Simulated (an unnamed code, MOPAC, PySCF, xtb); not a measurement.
Torsion Cl3–B2–Se4–H5 in BClFHSe (SMILES FB(Cl)[SeH]); at each angle all else is relaxed with GFN2-xTB, and the levels are single points there.
Geometry at 0° (charge 0, multiplicity 1):
```tsv
atom	x (Å)	y (Å)	z (Å)
F	-0.9671	1.3188	-0.1621
B	-0.6157	0.0825	0.1374
Cl	-1.7770	-1.1686	-0.0414
Se	1.1767	-0.1979	0.7497
H	1.0894	-1.6226	0.9386
```

```json
[
 {"level": "GFN-FF", "energy at 90° less that at 0° (kcal/mol)": "-0.38", "minus MP2/CBS(def2-TZVPP, def2-QZVPP) + ΔCCSD(T)/def2-TZVPP": "-10.65", "cost": "-"},
 {"level": "AM1", "energy at 90° less that at 0° (kcal/mol)": "7.83", "minus MP2/CBS(def2-TZVPP, def2-QZVPP) + ΔCCSD(T)/def2-TZVPP": "-2.44", "cost": "-"},
 {"level": "PM3", "energy at 90° less that at 0° (kcal/mol)": "8.34", "minus MP2/CBS(def2-TZVPP, def2-QZVPP) + ΔCCSD(T)/def2-TZVPP": "-1.93", "cost": "-"},
 {"level": "PM6", "energy at 90° less that at 0° (kcal/mol)": "-38.00", "minus MP2/CBS(def2-TZVPP, def2-QZVPP) + ΔCCSD(T)/def2-TZVPP": "-48.27", "cost": "-"},
 {"level": "PM7", "energy at 90° less that at 0° (kcal/mol)": "5.59", "minus MP2/CBS(def2-TZVPP, def2-QZVPP) + ΔCCSD(T)/def2-TZVPP": "-4.69", "cost": "-"},
 {"level": "GFN1-xTB", "energy at 90° less that at 0° (kcal/mol)": "11.36", "minus MP2/CBS(def2-TZVPP, def2-QZVPP) + ΔCCSD(T)/def2-TZVPP": "1.09", "cost": "-"},
 {"level": "GFN2-xTB", "energy at 90° less that at 0° (kcal/mol)": "9.17", "minus MP2/CBS(def2-TZVPP, def2-QZVPP) + ΔCCSD(T)/def2-TZVPP": "-1.10", "cost": "-"},
 {"level": "HF/STO-3G", "energy at 90° less that at 0° (kcal/mol)": "11.90", "minus MP2/CBS(def2-TZVPP, def2-QZVPP) + ΔCCSD(T)/def2-TZVPP": "1.62", "cost": "-"},
 {"level": "HF/3-21G", "energy at 90° less that at 0° (kcal/mol)": "11.25", "minus MP2/CBS(def2-TZVPP, def2-QZVPP) + ΔCCSD(T)/def2-TZVPP": "0.97", "cost": "-"},
 {"level": "HF/def2-TZVPP", "energy at 90° less that at 0° (kcal/mol)": "9.93", "minus MP2/CBS(def2-TZVPP, def2-QZVPP) + ΔCCSD(T)/def2-TZVPP": "-0.34", "cost": "-"},
 {"level": "HF/def2-QZVPP", "energy at 90° less that at 0° (kcal/mol)": "9.78", "minus MP2/CBS(def2-TZVPP, def2-QZVPP) + ΔCCSD(T)/def2-TZVPP": "-0.49", "cost": "-"},
 {"level": "PBE/def2-TZVPP", "energy at 90° less that at 0° (kcal/mol)": "10.67", "minus MP2/CBS(def2-TZVPP, def2-QZVPP) + ΔCCSD(T)/def2-TZVPP": "0.40", "cost": "×1"},
 {"level": "PBE-D4/def2-TZVPP", "energy at 90° less that at 0° (kcal/mol)": "10.72", "minus MP2/CBS(def2-TZVPP, def2-QZVPP) + ΔCCSD(T)/def2-TZVPP": "0.45", "cost": "×1"},
 {"level": "BLYP/def2-TZVPP", "energy at 90° less that at 0° (kcal/mol)": "10.32", "minus MP2/CBS(def2-TZVPP, def2-QZVPP) + ΔCCSD(T)/def2-TZVPP": "0.05", "cost": "×1"},
 {"level": "BLYP-D3(BJ)/def2-TZVPP", "energy at 90° less that at 0° (kcal/mol)": "10.48", "minus MP2/CBS(def2-TZVPP, def2-QZVPP) + ΔCCSD(T)/def2-TZVPP": "0.21", "cost": "×1"},
 {"level": "BLYP-D4/def2-TZVPP", "energy at 90° less that at 0° (kcal/mol)": "10.45", "minus MP2/CBS(def2-TZVPP, def2-QZVPP) + ΔCCSD(T)/def2-TZVPP": "0.18", "cost": "×1"},
 {"level": "BP86/6-31G*", "energy at 90° less that at 0° (kcal/mol)": "10.74", "minus MP2/CBS(def2-TZVPP, def2-QZVPP) + ΔCCSD(T)/def2-TZVPP": "0.47", "cost": "-"},
 {"level": "r2SCAN/def2-TZVPP", "energy at 90° less that at 0° (kcal/mol)": "11.11", "minus MP2/CBS(def2-TZVPP, def2-QZVPP) + ΔCCSD(T)/def2-TZVPP": "0.84", "cost": "×2"},
 {"level": "r2SCAN-D4/def2-TZVPP", "energy at 90° less that at 0° (kcal/mol)": "11.12", "minus MP2/CBS(def2-TZVPP, def2-QZVPP) + ΔCCSD(T)/def2-TZVPP": "0.84", "cost": "×2"},
 {"level": "B3LYP/3-21G", "energy at 90° less that at 0° (kcal/mol)": "12.11", "minus MP2/CBS(def2-TZVPP, def2-QZVPP) + ΔCCSD(T)/def2-TZVPP": "1.84", "cost": "-"},
 {"level": "B3LYP/6-31G*", "energy at 90° less that at 0° (kcal/mol)": "10.59", "minus MP2/CBS(def2-TZVPP, def2-QZVPP) + ΔCCSD(T)/def2-TZVPP": "0.32", "cost": "-"},
 {"level": "B3LYP/def2-TZVPP", "energy at 90° less that at 0° (kcal/mol)": "10.40", "minus MP2/CBS(def2-TZVPP, def2-QZVPP) + ΔCCSD(T)/def2-TZVPP": "0.12", "cost": "×2"},
 {"level": "B3LYP-D3(BJ)/def2-TZVPP", "energy at 90° less that at 0° (kcal/mol)": "10.53", "minus MP2/CBS(def2-TZVPP, def2-QZVPP) + ΔCCSD(T)/def2-TZVPP": "0.25", "cost": "×2"},
 {"level": "B3LYP-D4/def2-TZVPP", "energy at 90° less that at 0° (kcal/mol)": "10.48", "minus MP2/CBS(def2-TZVPP, def2-QZVPP) + ΔCCSD(T)/def2-TZVPP": "0.21", "cost": "×2"},
 {"level": "PBE0/def2-TZVPP", "energy at 90° less that at 0° (kcal/mol)": "10.65", "minus MP2/CBS(def2-TZVPP, def2-QZVPP) + ΔCCSD(T)/def2-TZVPP": "0.38", "cost": "×2"},
 {"level": "PBE0-D4/def2-TZVPP", "energy at 90° less that at 0° (kcal/mol)": "10.68", "minus MP2/CBS(def2-TZVPP, def2-QZVPP) + ΔCCSD(T)/def2-TZVPP": "0.41", "cost": "×2"},
 {"level": "M06-2X/6-31G*", "energy at 90° less that at 0° (kcal/mol)": "10.45", "minus MP2/CBS(def2-TZVPP, def2-QZVPP) + ΔCCSD(T)/def2-TZVPP": "0.18", "cost": "-"},
 {"level": "M06-2X/def2-TZVPP", "energy at 90° less that at 0° (kcal/mol)": "10.21", "minus MP2/CBS(def2-TZVPP, def2-QZVPP) + ΔCCSD(T)/def2-TZVPP": "-0.06", "cost": "-"},
 {"level": "wB97X-V/def2-TZVPP", "energy at 90° less that at 0° (kcal/mol)": "10.18", "minus MP2/CBS(def2-TZVPP, def2-QZVPP) + ΔCCSD(T)/def2-TZVPP": "-0.09", "cost": "×3"},
 {"level": "wB97M-V/def2-TZVPP", "energy at 90° less that at 0° (kcal/mol)": "10.05", "minus MP2/CBS(def2-TZVPP, def2-QZVPP) + ΔCCSD(T)/def2-TZVPP": "-0.22", "cost": "×4"},
 {"level": "MP2/6-31G*", "energy at 90° less that at 0° (kcal/mol)": "10.77", "minus MP2/CBS(def2-TZVPP, def2-QZVPP) + ΔCCSD(T)/def2-TZVPP": "0.50", "cost": "-"},
 {"level": "MP2/def2-SVP", "energy at 90° less that at 0° (kcal/mol)": "11.03", "minus MP2/CBS(def2-TZVPP, def2-QZVPP) + ΔCCSD(T)/def2-TZVPP": "0.76", "cost": "-"},
 {"level": "MP2/def2-TZVPP", "energy at 90° less that at 0° (kcal/mol)": "10.56", "minus MP2/CBS(def2-TZVPP, def2-QZVPP) + ΔCCSD(T)/def2-TZVPP": "0.29", "cost": "-"},
 {"level": "MP2/CBS(def2-TZVPP, def2-QZVPP)", "energy at 90° less that at 0° (kcal/mol)": "10.53", "minus MP2/CBS(def2-TZVPP, def2-QZVPP) + ΔCCSD(T)/def2-TZVPP": "0.25", "cost": "-"},
 {"level": "SCS-MP2/def2-TZVPP", "energy at 90° less that at 0° (kcal/mol)": "10.35", "minus MP2/CBS(def2-TZVPP, def2-QZVPP) + ΔCCSD(T)/def2-TZVPP": "0.07", "cost": "-"},
 {"level": "SCS-MP2/def2-QZVPP", "energy at 90° less that at 0° (kcal/mol)": "10.26", "minus MP2/CBS(def2-TZVPP, def2-QZVPP) + ΔCCSD(T)/def2-TZVPP": "-0.01", "cost": "-"},
 {"level": "CCSD/def2-SVP", "energy at 90° less that at 0° (kcal/mol)": "10.73", "minus MP2/CBS(def2-TZVPP, def2-QZVPP) + ΔCCSD(T)/def2-TZVPP": "0.46", "cost": "-"},
 {"level": "CCSD(T)/def2-SVP", "energy at 90° less that at 0° (kcal/mol)": "10.83", "minus MP2/CBS(def2-TZVPP, def2-QZVPP) + ΔCCSD(T)/def2-TZVPP": "0.55", "cost": "×2"},
 {"level": "CCSD(T)/def2-TZVPP", "energy at 90° less that at 0° (kcal/mol)": "10.31", "minus MP2/CBS(def2-TZVPP, def2-QZVPP) + ΔCCSD(T)/def2-TZVPP": "0.03", "cost": "×20"},
 {"level": "MP2/CBS(def2-TZVPP, def2-QZVPP) + ΔCCSD(T)/def2-TZVPP", "energy at 90° less that at 0° (kcal/mol)": "10.27", "minus MP2/CBS(def2-TZVPP, def2-QZVPP) + ΔCCSD(T)/def2-TZVPP": "0.00", "cost": "×20"}
]
```

 The comparison column counts from a level with limits of its own.

The rows run from -38.00 (PM6) to 12.11 kcal/mol (B3LYP/3-21G). In def2-TZVPP the value moves HF 9.93, MP2 10.56, CCSD(T) 10.31, a shift of 0.37 from HF to CCSD(T). The dispersion term adds 0.05 in PBE-D4, 0.16 in BLYP-D3(BJ), 0.13 in BLYP-D4. The 8 functionals in def2-TZVPP without D3 or D4 span 1.06, from wB97M-V to r2SCAN.

On the grid 0° to 330°, 90° is the highest and 0° the lowest point at MP2/CBS(def2-TZVPP, def2-QZVPP) + ΔCCSD(T)/def2-TZVPP.

Frozen-core correlation. Filled d and f shells under p-block atoms count as core. CBS: X⁻³ extrapolation of the correlation energy, Hartree–Fock from the larger set. Rows in 3-21G, 6-31G*, STO-3G carry no dispersion term and start afresh at each structure (6-31G* with six Cartesian d functions); the Pople sets are all-electron and without relativity. MP2/6-31G* freezes PySCF's default core, which leaves 3d correlated. The state reached by AM1, PM3, PM6, PM7 isn't checked; PM7 holds dispersion and hydrogen-bond terms.

Run with the unnamed code with Gaussian orbitals; MOPAC for AM1, PM3, PM6, PM7 (differences of heats of formation); PySCF for 3-21G rows, 6-31G* rows, M06-2X, STO-3G rows, the dispersion terms; xtb for the GFN methods.

Costs are rough ratios of core time to PBE/def2-TZVPP (about 7 s over the structures, on one shared machine); a dash marks a level with no comparable run of its own.
